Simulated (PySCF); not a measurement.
Hf(OMe)(H)3 (CH6HfO), SMILES C[O][HfH3], multiplicity 1. Geometry: PBE-D3(BJ)/def2-SVP. The multiplicity is an assumed one; no other spin state was optimised. The structure was generated by enumeration; whether it is a known compound was not checked. The def2 effective core potentials stand for the cores of Hf; spin–orbit coupling is left out.

Computed equilibrium geometry at PBE-D3(BJ)/def2-SVP (PySCF confirms it by a frequency run) as bond lengths and angles, and its point group:
point group C3 as detected, but only through a tiny leftover twist of the methyl group about the linear Hf–O–C axis; the ideal staggered structure is C3v.
Atoms: Hf1 O2 C3 H4 H5 H6 H7 H8 H9. Bonded distances (Å): Hf1–O2 1.895, Hf1–H7 1.869, Hf1–H8 1.869, Hf1–H9 1.869, O2–C3 1.402, C3–H4 1.111, C3–H5 1.111, C3–H6 1.111. Bond angles (°): O2–Hf1–H7 107.1, O2–Hf1–H8 107.1, O2–Hf1–H9 107.1, H7–Hf1–H8 111.7, H7–Hf1–H9 111.7, H8–Hf1–H9 111.7, Hf1–O2–C3 180.0, O2–C3–H4 110.4, O2–C3–H5 110.4, O2–C3–H6 110.4, H4–C3–H5 108.5, H4–C3–H6 108.5, H5–C3–H6 108.5.
Charge 0, spin multiplicity 1.
